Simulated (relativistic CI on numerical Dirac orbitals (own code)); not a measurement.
U²⁺: what numerical and physical settings do to a radial Dirac CI calculation

Reference input:

```
atom U  Z=92  charge=2  electrons=90
nucleus A=238  rms_radius_fm=5.8571
hamiltonian dirac-coulomb  breit=on  qed=on  c_scale=1
orbitals kli  potential=per-configuration
slater_scale 1
correlation none
mixing on
grid step=0.0125 r_max=107.9
scf mixing=0.4 start=green max_iterations=150 tolerance=2e-08 node_fill=0.05
configurations
  [Rn] 5f4
  [Rn] 5f2 7s2
  [Rn] 5f2 7s 7p
end
```

Computed lowest total energy -27987.66419 Ha, first excitation 2399.3 cm⁻¹, 39 SCF steps. Runs with settings changed; * marks those that are bad on purpose (the QED terms keep the true α when c is scaled):

```tsv
Changed	Outcome	Lowest level	ΔE (Ha)	First excitation (cm⁻¹)	SCF steps	Message
iteration limit 20, speed of light × 0.8, node fill of the KLI weights 0.5	converged	5f²7s² ³H4	-2140	5711.5	41	
Breit term off	converged	5f⁴ ⁵I4	-37.6	2550.9	39	
iteration limit 20, grid step 0.04	converged	5f⁴ ⁵I4	0.000895	2399.3	39	
Slater scale -1 *	converged	5f⁴ ¹S0	-0.19	14678.9	39	
configuration list: extra electron *	refused				0	configuration [Rn] 5f2 7s 7p 8s has 91 electrons, the ion has 90
```

With so few configurations and no correlation, terms lie too far apart (by 10 to 50 % near neutrality), their order can be wrong, and levels of other configurations are missing.
